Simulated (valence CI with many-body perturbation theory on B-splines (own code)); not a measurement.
Hyperfine factors and g values of Cn LXXI

Calculated by configuration interaction combined with many-body perturbation theory (CI+MBPT): six valence electrons over a frozen Dirac-Fock core [Kr], radial functions for each j: 7 s, 7 p, 8 d, 6 f, 4 g, 1 h, with the one-electron correlation potential Σ1 (screened to all orders), the two-electron term Σ2, the three-electron term Σ3, Breit, model QED; selected single and double excitations, second order for the rest, scaled by the run's own slope (own B-spline code, finite nucleus).

No measured spectrum was set against this ion. As an estimate, large intervals hold to a few tenths of a per cent, small ones and those within an open d or f shell to about a per cent. Among the levels kept, up to 480 cm⁻¹ of a level comes from second order outside the variational space, and about a tenth of that is noise between levels of different J, which matters for small intervals. The list stops below the first excitations out of the core. Only levels of the ground parity were solved; by the run's estimate the other parity begins above the list, which can be wrong where configurations are misplaced. The start configuration was taken from a lighter ion of the sequence.

A/g_I is the dipole constant over the nuclear g factor μ/I (μ in nuclear magnetons, uniformly magnetised nucleus), B/Q the quadrupole constant per barn. Both hold the static response of the core; the bare values leave it out. Large factors of s and p1/2 electrons are usually good to 5 to 10 %; those of open d and f shells near neutrality can be off by tens of per cent, and small factors of p3/2, d and f electrons come from cancelling terms and can be off by a factor of two or in sign, in half-filled shells by more. B is blank for J = 1/2, where it vanishes, and for nearly pure S terms. Energies count from the lowest level. Levels with J = 0 are left out.

Levels are named by their leading jj configuration (3d3/2^4 stands for four electrons in 3d with j = 3/2), which in mixed levels can hold well under half, so a name can repeat and another be missing. Letters in brackets count levels of one name in rising energy.

```tsv
Level	E (eV)	g	A/g_I (MHz)	A/g_I bare	B/Q (MHz/b)	B/Q bare
(4d3/2^4 4d5/2^2) J=4	0.00	1.202	48300	52000	96400	91800
(4d3/2^4 4d5/2^2) J=2	5.58	1.211	47700	51700	-65400	-62200
(4d3/2^3 4d5/2^3) J=3 [a]	150.22	1.294	26500	31100	-12400	-12700
(4d3/2^3 4d5/2^3) J=4 [a]	150.37	1.185	49800	53200	104000	101000
(4d3/2^3 4d5/2^3) J=1 [a]	153.72	1.188	55700	59500	-30800	-28700
(4d3/2^3 4d5/2^3) J=5	156.15	1.126	64300	67100	62700	60900
(4d3/2^3 4d5/2^3) J=6	156.50	1.091	74000	76500	-125000	-121000
(4d3/2^3 4d5/2^3) J=2 [a]	161.07	1.012	90500	92000	-67100	-63500
(4d3/2^3 4d5/2^3) J=3 [b]	162.32	1.069	78600	80900	-8070	-9190
(4d3/2^3 4d5/2^3) J=1 [b]	172.10	1.300	17400	21600	71400	68200
(4d3/2^3 4d5/2^3) J=4 [b]	172.43	1.049	83600	85700	-113000	-109000
(4d3/2^3 4d5/2^3) J=3 [c]	172.97	1.052	83000	85100	-119000	-113000
(4d3/2^3 4d5/2^3) J=2 [b]	173.46	1.115	67200	69900	153000	147000
```

The calculation behind this needed 15 min of wall time on one thread of Intel Xeon at 2.3 GHz. The host was shared with other jobs, which can slow a run.
